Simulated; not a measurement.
The numbers below are computed, except where a source is named.
All-electron atom: Lu II in [Xe] 4f14 6s2.

Code: a radial shooting solver on a logarithmic mesh with Libxc functionals. Model: scalar-relativistic Kohn-Sham, LDA (Slater exchange, VWN5 correlation), spin-unpolarised, spherical densities, finite nucleus; Fermi nuclear charge, rms radius 5.37 fm.

Energy parts (eV):
total: -395993.27
kinetic: 432457.71
electron-nucleus: -975323.85
Hartree: 154793.44
exchange-correlation: -7920.57

Orbitals (lengths in bohr, moments of r in powers of bohr; <r^-3> diverges for s and p1/2; r(90%) holds 90 % of the orbital's charge):
| orbital | occ. | eigenvalue (eV) | r(90%) | <r^-3> | <r^4> | <r^2> |
|---|---|---|---|---|---|---|
| 1s | 2 | -63179.43 | 0.0351 | - | 7.089e-07 | 0.0005129 |
| 2s | 2 | -10763.90 | 0.127 | - | 0.0001084 | 0.007930 |
| 2p | 6 | -9476.612 | 0.119 | 16840 | 0.00008353 | 0.006498 |
| 3s | 2 | -2445.669 | 0.312 | - | 0.004039 | 0.05178 |
| 3p | 6 | -2059.204 | 0.318 | 3694 | 0.004295 | 0.05232 |
| 3d | 10 | -1593.679 | 0.299 | 483.3 | 0.003337 | 0.04347 |
| 4s | 2 | -493.3419 | 0.687 | - | 0.09721 | 0.2584 |
| 4p | 6 | -366.4233 | 0.740 | 845.1 | 0.1295 | 0.2940 |
| 4d | 10 | -200.6789 | 0.824 | 93.31 | 0.1987 | 0.3486 |
| 5s | 2 | -70.1990 | 1.69 | - | 3.532 | 1.538 |
| 5p | 6 | -40.6616 | 2.04 | 108.3 | 7.510 | 2.184 |
| 4f | 14 | -18.7810 | 1.24 | 13.93 | 1.420 | 0.6890 |
| 6s | 2 | -11.2855 | 4.70 | - | 207.7 | 11.77 |
| 5d | 0 | -9.4733 | 3.75 | 4.308 | 84.14 | 6.619 |
| 6p | 0 | -6.6778 | 6.08 | 10.13 | 581.4 | 19.61 |
| 7s | 0 | -3.1515 | 10.7 | - | 5634 | 62.33 |
| 5f | 0 | -1.0489 | 18.8 | 0.008492 | 49710 | 167.4 |

The highest occupied level is 6s at -11.286 eV. Summed over all electrons, <r^2> = 56.04 bohr^2, which gives a Langevin (diamagnetic) susceptibility term of -44.4 x 10^-6 cm^3/mol. The density falls to 0.001 e/bohr^3 at r = 4.61 bohr.

Run time: the calculation behind this needed 3.5 s (wall time) on one thread (processor not recorded).
